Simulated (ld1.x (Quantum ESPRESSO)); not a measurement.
## Building the TM potential for Mg (PBE, non-relativistic).

Mg, norm-conserving Troullier–Martins (Kleinman–Bylander form), made with ld1.x (Quantum ESPRESSO) 7.5 (PBE, non-relativistic). Core [He], reference 2s2 2p6 3s1.75 3p0.25. Waves: 2p (bound): rc 1.25 bohr; 3d channel at 0.4 Ry: rc 0.95 bohr; 2s (bound): rc 0.60 bohr. Local part: the s channel. Core correction: Bessel-smoothed model core inside 0.50 bohr.

Occupied shells without a wave of their own: 3p, 3s. They enter only through the test configuration that unscreens the potential, and ld1.x also counts them in the model core charge.

All-electron outer shells of the reference configuration (PBE, non-relativistic, ld1.x):

| shell | level (eV) | outermost node (bohr) | outermost maximum (bohr) |
| --- | --- | --- | --- |
| 1s | -1257.74 | – | 0.09 |
| 2s | -80.10 | 0.18 | 0.55 |
| 2p | -47.20 | – | 0.48 |
| 3s | -4.96 | 0.90 | 2.53 |
| 3p | -1.54 | 0.96 | 3.41 |

Task: Estimate the cutoffs (Ry, on a coarse ladder) from which the occupation-weighted sum of valence levels, in a spherical-Bessel basis at the reference potential, stays within 10 and 1 mRy of its value at 400 Ry.

Result: 300 Ry and over 300 Ry.

Task: What does a ghost test show?

Result: No extra level below or beside the all-electron valence levels (p, d, s, f tested).

Task: Which valence shell sets the plane-wave cutoff?

Result: 2s: its level needs over 300 Ry to come within 1 mRy, against 160 Ry for 3s.

Task: Tests: 2s2 2p6 3s2 3p0; 2s2 2p6 3s1 3p0; 2s2 2p6 3s0 3p0; 2s2 2p6 3s1.5 3p0; 2s2 2p6 3s0 3p2; 2s2 2p5 3s2 3p0; 2s1 2p6 3s2 3p0. Which has the largest error in its energy relative to the reference configuration, and how large is it?

Result: 2s2 2p6 3s0 3p0, with -892 meV (all-electron minus pseudo) on +22.10 eV.

ld1.x takes every shell without a wave as core, so the model core holds the 3p, 3s electrons as well and exchange and correlation see them twice. This cancels in the reference configuration, but the file is broken for other ones, and its errors say nothing about a proper core correction.

Time and hardware: the calculation behind this took 0.78 s (wall time) on one thread (processor not recorded).
